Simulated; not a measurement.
Consider the substitution at a C–O bond: `N[SiH](O)CO` + NH₃ → `NC[SiH](N)O` + H₂O.

Isolated molecules relaxed with PBE0-D4/def2-TZVP; ΔE leaves out vibrations. CCSD(T)/CBS is the MP2 limit (def2-TZVPP, def2-QZVPP) plus CCSD(T) − MP2 in def2-TZVPP, frozen cores. This one scheme is used for every species. DFT in def2-TZVPP. Each species was taken in one conformer, which may not be the lowest.

| species | PBE0 energy (Eh) |
| --- | --- |
| `N[SiH](O)CO` | -536.81086 |
| NH₃ | -56.51575 |
| `NC[SiH](N)O` | -516.95358 |
| H₂O | -76.38081 |

(1) Work out ΔE.

Largest T1 diagnostic among the species: 0.011.

Results:

(1) ΔE = (-516.95358) + (-76.38081) − (-536.81086) − (-56.51575) = -0.00778 Eh = -20.4 kJ/mol. CCSD(T)/CBS gives -25.7 kJ/mol.

From PBE to PBE0 (25 % exact exchange), in def2-TZVPP and without D4, ΔE moves by −4.1 kJ/mol.

Wall-clock times of runs on species here: CCSD(T)/def2-TZVPP single point (4 runs), 0.3 s to 3.2 min each. They ran on 2 to 4 threads of AMD EPYC 7R13 or Arm Neoverse V2 (where recorded). Some shared hosts; development build.
